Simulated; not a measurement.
Frontier orbitals of C$_{3}$H$_{7}$F$_{2}$Ga, SMILES `C[CH](C)[Ga]([F])[F]`.

| atom | x (Å) | y (Å) | z (Å) |
| --- | --- | --- | --- |
| C1 | -0.124 | -1.472 | -0.147 |
| C2 | 0.404 | -0.063 | 0.100 |
| C3 | 0.485 | 0.767 | -1.176 |
| Ga4 | -0.629 | 0.856 | 1.493 |
| F5 | -0.849 | 2.591 | 1.594 |
| F6 | -1.449 | 0.057 | 2.817 |
| H7 | 0.524 | -1.996 | -0.858 |
| H8 | -1.129 | -1.455 | -0.577 |
| H9 | -0.167 | -2.066 | 0.768 |
| H10 | 1.410 | -0.138 | 0.533 |
| H11 | -0.495 | 0.877 | -1.648 |
| H12 | 1.140 | 0.274 | -1.903 |
| H13 | 0.878 | 1.769 | -0.997 |

Total charge 0; spin multiplicity 1. Correlated methods include outer-core shells of Ga, which these sets cover unevenly. Scalar relativity is left out up to krypton. All single points use the PBE0-D4/def2-TZVP geometry. It is one conformer, not always the lowest. Basis def2-TZVPP.

Orbital energies of one run (eV). Highest occupied ones, from the top: -9.67, -11.62, -11.67, -12.57, -12.73, -12.82, -13.02, -13.17, -13.25, -13.80, -14.32, -14.79, -15.49, -18.79. Empty: -0.12, 0.08, 1.83, 1.93, 2.65, 3.22.

Task: Which functional gave them?
A. HSE06 (plane-wave form)
B. PBE0
C. B97M-V
D. BHLYP

Result: D. HOMO energies: BHLYP -9.67, HSE06 -8.06, PBE0 -8.46, B97M-V -7.50 eV.

Wall times of runs on this molecule (13 atoms): PBE0-D4/def2-TZVPP single point, 5.5 s; B97M-V/def2-TZVPP single point, 16 s; PBE0-D4/def2-TZVP relaxation, 55 s; PBE0-D4/def2-TZVP vibrational analysis, 5.6 min. They ran on 4 threads of Arm Neoverse V1. The hosts were shared with other jobs. The program was a development build.
